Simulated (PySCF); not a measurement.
Molfile (atoms numbered from 1):
```
C6H11NOSi
     RDKit          3D

 20 19  0  0  0  0  0  0  0  0999 V2000
   -1.5331    0.6009   -2.0309 C   0  0  0  0  0  0  0  0  0  0  0  0
   -1.5488   -0.1493   -0.7027 C   0  0  0  0  0  0  0  0  0  0  0  0
   -2.4094    0.5647    0.3337 C   0  0  0  0  0  0  0  0  0  0  0  0
   -0.2214   -0.2475   -0.2484 O   0  0  0  0  0  0  0  0  0  0  0  0
    0.4673   -1.2455    0.8141 Si  0  0  0  0  0  4  0  0  0  0  0  0
    2.2656   -0.7084    0.7546 C   0  0  0  0  0  0  0  0  0  0  0  0
    2.7368    0.2850   -0.0009 C   0  0  0  0  0  0  0  0  0  0  0  0
    4.0919    0.6643   -0.0113 C   0  0  0  0  0  0  0  0  0  0  0  0
    5.1977    0.9725   -0.0158 N   0  0  0  0  0  0  0  0  0  0  0  0
   -1.1367    1.6024   -1.8825 H   0  0  0  0  0  0  0  0  0  0  0  0
   -2.5389    0.6724   -2.4351 H   0  0  0  0  0  0  0  0  0  0  0  0
   -0.9013    0.0786   -2.7449 H   0  0  0  0  0  0  0  0  0  0  0  0
   -1.9431   -1.1633   -0.8609 H   0  0  0  0  0  0  0  0  0  0  0  0
   -3.4312    0.6520   -0.0247 H   0  0  0  0  0  0  0  0  0  0  0  0
   -2.4070    0.0077    1.2669 H   0  0  0  0  0  0  0  0  0  0  0  0
   -2.0108    1.5588    0.5206 H   0  0  0  0  0  0  0  0  0  0  0  0
   -0.0541   -1.0893    2.1776 H   0  0  0  0  0  0  0  0  0  0  0  0
    0.3312   -2.6491    0.4082 H   0  0  0  0  0  0  0  0  0  0  0  0
    2.9573   -1.2475    1.3883 H   0  0  0  0  0  0  0  0  0  0  0  0
    2.0829    0.8512   -0.6511 H   0  0  0  0  0  0  0  0  0  0  0  0
  1  2  1  0
  2  3  1  0
  2  4  1  0
  4  5  1  0
  5  6  1  0
  6  7  2  0
  7  8  1  0
  8  9  3  0
  1 10  1  0
  1 11  1  0
  1 12  1  0
  2 13  1  0
  3 14  1  0
  3 15  1  0
  3 16  1  0
  5 17  1  0
  5 18  1  0
  6 19  1  0
  7 20  1  0
M  END
```

[PySCF: GFN2-xTB geometry; σ from GIAO-PBE0/pcSseg-1; no solvent model; no relativistic terms; single conformer; rapidly exchanging positions averaged]

Chemical shifts δ = σref − σ; ¹³C and ¹H and ²⁹Si against TMS; ¹⁷O against H2O; ¹⁵N against NH3, all at this level.

```
                  atoms  nucleus  count  Hirshfeld charge  δ (ppm)
                H17/H18       ¹H      2             -0.08        ?
H10/H11/H12/H14/H15/H16       ¹H      6              0.04     1.31
                    H13       ¹H      1              0.04     4.15
                     C7      ¹³C      1             -0.02    124.3
                  C1/C3      ¹³C      2             -0.12        ?
                     C8      ¹³C      1              0.08    122.8
                    H19       ¹H      1              0.05     7.00
                     O4      ¹⁷O      1             -0.20        ?
                    Si5     ²⁹Si      1              0.40    -39.7
                     C2      ¹³C      1              0.06     70.0
                     C6      ¹³C      1             -0.11        ?
                    H20       ¹H      1              0.06     6.25
                     N9      ¹⁵N      1             -0.22    321.7
```

Question: Estimate the values marked ?.

Answer: 
- C6: 159.5 ppm, alkene CH; the olefinic region
- C1/C3: 26.8 ppm, methyl carbon; a saturated carbon with 1 carbon neighbour and no heteroatom attached
- H17/H18: 5.22 ppm, hydrogen on a silicon bonded to C, O
- O4: 46.7 ppm, oxygen bonded to C, Si

Shifts are as computed. Against solution values, carbons near 30 ppm lie about +3 ppm off and those near 130 ppm about +5 ppm. Of 1211 compounds with measured shifts, 218 miss one by over three times the rms of a fit or turn the order of signals round; such compounds aren't used in these exercises. Experimental scales use liquid or dissolved standards, which lie at an offset from isolated NH3 (liquid NH3: subtract about 20 ppm) and H2O (liquid H2O: subtract about 36 ppm). Unscaled 15N shifts of sp2 nitrogen come out 20 to 40 ppm too high even then.

The PBE0/pcSseg-1 NMR shielding run behind this (20 atoms in its input) needed 30 s (wall time) on one thread of Intel Xeon 6975P-C, with a peak memory of 1 GiB. The host was shared, so the time is rough.
